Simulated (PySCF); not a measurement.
The PySCF input:
```python
from pyscf import gto, scf, mp

mol = gto.Mole()
mol.atom = '''
    C    -0.555541    0.104225    0.168708
    O     0.701983   -0.136099   -0.111078
    H    -1.322659   -0.671871   -0.100752
    H    -0.959963    1.135313   -0.022871
'''
mol.basis = '6-31g'
mol.charge = -1
mol.spin = 1
mol.verbose = 5
mol.build()

mf = scf.UHF(mol)
mf.kernel()

pt = mp.MP2(mf, frozen=2)
pt.kernel()
print('E(MP2) = %.10f' % pt.e_tot)
```

### Question
What is the computed total energy (MP2/6-31G run with PySCF)?

### Answer
-113.945951 Ha

### Question
What is the computed SCF-reference <S^2> (MP2/6-31G)?

### Answer
0.764

### Question
Give the SCF-reference HOMO energy at the level MP2/6-31G.

### Answer
-0.38 eV

These values belong to the state on which the SCF converged, which isn't shown to be the lowest. The molecule is the formaldehyde radical anion, and 6-31G has no diffuse functions, so the basis confines the extra electron: the negative HOMO energy doesn't show that the anion is bound.
